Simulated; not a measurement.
Reaction (redistribution): `N=C[SiH](N)N` + `C[CH2][SnH3]` → `C[SiH](N)N` + `N=C[CH2][SnH3]`

Computed with an electronic-structure code on PBE0-D4/def2-TZVP structures; ΔE is electronic, products minus reactants. CBS: MP2 limit from def2 TZ/QZ plus the TZ coupled-cluster correction, frozen cores. DFT in def2-TZVPP. B3LYP here is the variant with VWN-RPA as its local correlation; programs differ in this. Elements past krypton have def2 core potentials. For Sn outer-core shells are correlated without core-valence functions, which leaves a few kJ/mol of doubt a bond. Each species was taken in one conformer, which may not be the lowest.

```json
{"level": "PBE0-D4", "ΔE (kJ/mol)": "-47.1"}
{"level": "PBE", "ΔE (kJ/mol)": "-46.7"}
{"level": "r2SCAN", "ΔE (kJ/mol)": "-50.5"}
{"level": "B3LYP", "ΔE (kJ/mol)": "-44.6"}
{"level": "CCSD/def2-TZVPP", "ΔE (kJ/mol)": "-42.5"}
{"level": "HF/def2-QZVPP", "ΔE (kJ/mol)": "-43.7"}
{"level": "SCS-MP2/def2-QZVPP", "ΔE (kJ/mol)": "-43.5"}
{"level": "CCSD/CBS(def2)", "ΔE (kJ/mol)": "-42.4"}
```

Problem. What does CCSD(T)/CBS give? (Best estimate.)

Solution. The program gave: -42.7 kJ/mol. The listed levels differ from it by -4.4, -4.0, -7.8, -1.9, 0.2, -1.0, -0.8, 0.3 kJ/mol.

Largest T1 diagnostic among the species: 0.013.

CCSD(T)/CBS has its own doubt, a few kJ/mol and more with outer-core shells, so smaller differences from it don't rank the levels.

Wall times of runs on species here (11 to 12 atoms): PBE0-D4/def2-TZVPP single point (4 runs), 1.6 to 3.1 s each; MP2/def2-QZVPP single point (4 runs), 12 to 26 s each; PBE0-D4/def2-TZVP vibrational analysis (2 runs), 83 s to 1.8 min each; CCSD(T)/def2-TZVPP single point (4 runs), 73 s to 3.1 min each. They ran on 4 threads of Arm Neoverse V1 or Arm Neoverse V2. The hosts were shared, so the times are rough. The program was a development build.
